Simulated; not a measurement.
Values are calculated unless marked as measured or tabulated.
Task: Isoelectronic series with 20 electrons, each ion in its NIST ground configuration. Code: a radial shooting solver on a logarithmic mesh with Libxc functionals. Model: scalar-relativistic Kohn-Sham, PBEsol, spin-polarised, spherical densities, point nucleus; open shells are filled with parallel spins first (spin-orbit coupling, left out, can overturn this in heavy ions). Total energies (hartree) and mean radii <r> (bohr) (* marks an orbital that is empty in some or all of the ions):

ion,configuration,E (hartree),4s*,3p,3s
Ca,[Ar] 4s2,-679.46832,4.011,1.272,1.157
Mn5+,[Ar] 3d2,-1150.65467,1.990,0.8501,0.8205
Zn10+,[Ar] 3d2,-1755.10675,1.353,0.6269,0.6235
Br15+,[Ar] 3d2,-2494.27082,1.036,0.4973,0.5020
Zr20+,[Ar] 3d2,-3370.77034,0.8415,0.4121,0.4194
Rh25+,[Ar] 3d2,-4387.89538,0.7082,0.3517,0.3594
Sn30+,[Ar] 3d2,-5549.61905,0.6107,0.3064,0.3138
Cs35+,[Ar] 3d2,-6860.6710,0.5360,0.2712,0.2778
Nd40+,[Ar] 3d2,-8326.6478,0.4767,0.2430,0.2486
Tb45+,[Ar] 3d2,-9954.1617,0.4284,0.2198,0.2244
Yb50+,[Ar] 3d2,-11751.0409,0.3882,0.2004,0.2039
Re55+,[Ar] 3d2,-13726.5977,0.3540,0.1840,0.1862
Hg60+,[Ar] 3d2,-15891.9962,0.3246,0.1698,0.1709
At65+,[Ar] 3d2,-18260.7667,0.2989,0.1574,0.1573
Am75+,[Ar] 3d2,-23679.1636,0.2557,0.1369,0.1342
Fm80+,[Ar] 3d2,-26776.3566,0.2373,0.1282,0.1242
Db85+,[Ar] 3d2,-30176.5025,0.2204,0.1205,0.1149
Ds90+,[Ar] 3d2,-33928.3931,0.2048,0.1134,0.1063

Estimate the row of Th70+ ([Ar] 3d2).

Result: E (hartree) -20849.5439; 4s* 0.2761; 3p 0.1465; 3s 0.1452.

Time and hardware: 19 timed runs behind this took 0.13 to 2.6 s of wall time each (median 0.14 s), on one thread of Arm Neoverse V2. The hosts were shared with other jobs.
